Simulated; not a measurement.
Kinetic energies: the exact non-interacting value of the Kohn-Sham orbitals and orbital-free approximations, in hartree. Species: Ag [Kr] 4d10 5s1; Rg [Rn] 5f14 6d10 7s1; Cr [Ar] 3d5 4s1. Method: non-relativistic Kohn-Sham, exchange-only B88, spin-polarised, spherical densities, point nucleus; computed with a radial shooting solver on a logarithmic mesh with Libxc functionals. Every spin shell is full or empty, so the densities are truly spherical. Functionals are evaluated on that one density, not self-consistently.

[
 {"functional": "exact", "Ag": "5197.77", "Rg": "40076.4", "Cr": "1043.49"},
 {"functional": "Thomas-Fermi", "Ag": "4917.7", "Rg": "38416", "Cr": "973.45"},
 {"functional": "LC94", "Ag": "5201.5", "Rg": "40093", "Cr": "1043.2"},
 {"functional": "APBEK", "Ag": "5204.5", "Rg": "40098", "Cr": "1044.3"},
 {"functional": "Perdew 92", "Ag": "5163.1", "Rg": "39830", "Cr": "1035.5"},
 {"functional": "Pearson", "Ag": "5149.3", "Rg": "39780", "Cr": "1029.2"},
 {"functional": "LKT", "Ag": "6218.8", "Rg": "45718", "Cr": "1313.1"},
 {"functional": "PG1", "Ag": "6000.7", "Rg": "44460", "Cr": "1258.6"},
 {"functional": "DePristo-Kress", "Ag": "5193.5", "Rg": "39997", "Cr": "1042.5"},
 {"functional": "Ernzerhof", "Ag": "5177.6", "Rg": "39898", "Cr": "1040.2"}
]

Timing: 3 timed runs behind this took 0.16 to 0.34 s of wall time each, on one thread (processor not recorded).
